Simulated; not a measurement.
The numbers below are computed, except where a source is named.
The dubnium ion Db13+, configuration [Xe] 4f14 5d9 5f11 6s2 6p2 (not the ground configuration).

Level of theory: scalar-relativistic Kohn-Sham, PBE, spin-polarised, spherical densities, finite nucleus; open shells are filled with parallel spins first (spin-orbit coupling, left out, can overturn this in heavy ions); Fermi nuclear charge, rms radius 5.96 fm (estimated from 0.836 A^(1/3) + 0.57 fm) (a radial shooting solver on a logarithmic mesh with Libxc functionals).

Energy parts (eV):
total: -1071887.35
kinetic: 1349505.82
electron-nucleus: -2772598.60
Hartree: 367361.77
exchange-correlation: -16156.34

Orbitals (lengths in bohr, moments of r in powers of bohr; r(max) is where P^2 peaks):
orbital,occ.,eigenvalue (eV),r(max),<r>
1s up,1,-161876.6,0.006214,0.01105
1s down,1,-161876.4,0.006214,0.01105
2s up,1,-32146.52,0.03880,0.04635
2s down,1,-32146.09,0.03880,0.04635
2p up,3,-25250.23,0.03476,0.04520
2p down,3,-25249.77,0.03476,0.04520
3s up,1,-8630.183,0.1111,0.1202
3s down,1,-8629.225,0.1111,0.1202
3p up,3,-6769.724,0.1176,0.1278
3p down,3,-6768.687,0.1176,0.1278
3d up,5,-5479.316,0.09688,0.1173
3d down,5,-5478.343,0.09688,0.1173
4s up,1,-2542.378,0.2462,0.2571
4s down,1,-2541.479,0.2463,0.2571
4p up,3,-1937.920,0.2702,0.2833
4p down,3,-1937.134,0.2702,0.2833
4d up,5,-1445.906,0.2726,0.2924
4d down,5,-1445.010,0.2726,0.2924
4f up,7,-965.1586,0.2313,0.2801
4f down,7,-964.0075,0.2314,0.2800
5s up,1,-790.2706,0.4954,0.5134
5s down,1,-786.9326,0.4950,0.5128
5p up,3,-591.6386,0.5585,0.5842
5p down,3,-587.7570,0.5580,0.5835
5d up,5,-415.9246,0.6157,0.6593
5d down,4,-411.7206,0.6151,0.6583
6s up,1,-298.2145,0.9781,1.016
6s down,1,-293.4966,0.9768,1.017
5f up,7,-250.1792,0.6942,0.7880
5f down,4,-245.6747,0.6928,0.7868
6p up,2,-237.5348,1.135,1.180
6p down,0,-233.0684,1.136,1.185

The highest occupied level is 6p up at -237.53 eV. Spin moment in Bohr magnetons: 6. The density falls to 0.001 e/bohr^3 at r = 2.29 bohr. Summed over all electrons, <r^2> = 23.78 bohr^2, which gives a Langevin (diamagnetic) susceptibility term of -18.8 x 10^-6 cm^3/mol.

Run time: the calculation behind this took 0.26 s on one thread (processor not recorded).
